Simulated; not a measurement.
Reactions of `[SiH3]B[SiH2][SiH3]`.

Program: an electronic-structure code. Geometries: PBE0-D4/def2-TZVP. ΔE: electronic, gas phase. CCSD(T)/CBS is the MP2 limit (def2-TZVPP, def2-QZVPP) plus CCSD(T) − MP2 in def2-TZVPP, frozen cores. This one scheme is used for every species, atoms too. No spin–orbit coupling; open shells (•) take unrestricted orbitals. Spin–orbit coupling would lower the free atoms: a little for B, Si. Bonds to Br are less sure, by a few kJ/mol each and by 10 to 20 or more in all where they break to atoms, as the def2 sets lack core-valence functions. Scalar relativity is left out up to krypton. One conformer a species, not always the lowest.

Question: Order these by ΔE at CCSD(T)/CBS, lowest first. (Estimate.)
A. `[SiH3]B[SiH2][SiH3]` + `N[SiH](F)Br` → `F[SiH](Br)N[SiH3]` + `[SiH3]B[SiH3]`
B. `[SiH3]B[SiH2][SiH3]` + `O[Si]O` → `O[Si]O[SiH3]` + `B[SiH2][SiH3]`
C. `[SiH3]B[SiH2][SiH3]` + `[OH][AlH][CH2]F` → `F[CH2][AlH][O][SiH3]` + `B[SiH2][SiH3]`
D. `[SiH3]B[SiH2][SiH3]` + `N[SiH3]` → `[SiH3]BN[SiH3]` + `[SiH3][SiH3]`
E. `[SiH3]B[SiH2][SiH3]` + H₂ → `[SiH3]B[SiH3]` + SiH₄
F. `[SiH3]B[SiH2][SiH3]` → B• + 9 H• + 3 Si•
G. `[SiH3]B[SiH2][SiH3]` + `OC(O)(O)O` → `OC(O)(O)O[SiH3]` + `[SiH3]B[SiH3]`
H. `[SiH3]B[SiH2][SiH3]` + `CN[SiH3]` → `CN([SiH3])B[SiH3]` + `[SiH3][SiH3]`

Answer: H (-1.56 eV), D (-1.47 eV), C (-1.17 eV), B (-1.07 eV), G (-0.69 eV), A (-0.42 eV), E (-0.06 eV), F (+39.47 eV).

Largest T1 diagnostic: 0.015, for `[SiH3]B[SiH2][SiH3]`.

Wall times of runs on species here (2 to 15 atoms): PBE0-D4/def2-TZVPP single point (18 runs), 0.05 to 5.5 s each; MP2/def2-QZVPP single point (12 runs), 8.5 to 35 s each; PBE0-D4/def2-TZVP relaxation (18 runs), 0.15 s to 2.1 min each; PBE0-D4/def2-TZVP vibrational analysis (12 runs), 0.15 s to 2.8 min each. They ran on 2 to 4 threads of various AMD EPYC, Arm Neoverse and Intel Xeon processors (where recorded). Some hosts were shared, and the program was a development build.
